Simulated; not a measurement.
The numbers below are computed, except where a source is named.
All-electron atom: Rn76+ in [Ne] (the NIST ground configuration).

Code: a radial shooting solver on a logarithmic mesh with Libxc functionals. Model: scalar-relativistic Kohn-Sham, r2SCAN, spin-polarised, spherical densities, finite nucleus; meta-GGA in the generalised Kohn-Sham scheme; Fermi nuclear charge, rms radius 5.6915 fm.

Energy parts (eV):
| part | energy |
|---|---|
| total | -421616.90 |
| kinetic | 506343.10 |
| electron-nucleus | -949847.46 |
| Hartree | 26425.74 |
| exchange-correlation | -4538.27 |

Orbitals (lengths in bohr, moments of r in powers of bohr; <r^-3> diverges for s and p1/2):
| orbital | occ. | eigenvalue (eV) | <r^4> | <r^2> | <r^-3> |
|---|---|---|---|---|---|
| 1s | 2 | -106184.9 | 2.772e-07 | 0.0003147 | - |
| 2s | 2 | -25083.95 | 0.00003651 | 0.004606 | - |
| 2p | 6 | -22393.60 | 0.00003051 | 0.003949 | 37130 |
| 3s | 0 | -10339.16 | 0.0009611 | 0.02561 | - |
| 3p | 0 | -9559.754 | 0.0009969 | 0.02566 | 10940 |

The highest occupied level is 2p at -22394 eV. The electron density at the nucleus is 3.956e+06 e/bohr^3 (large components only).

Cost: the calculation behind this took 0.07 s on one thread (processor not recorded).
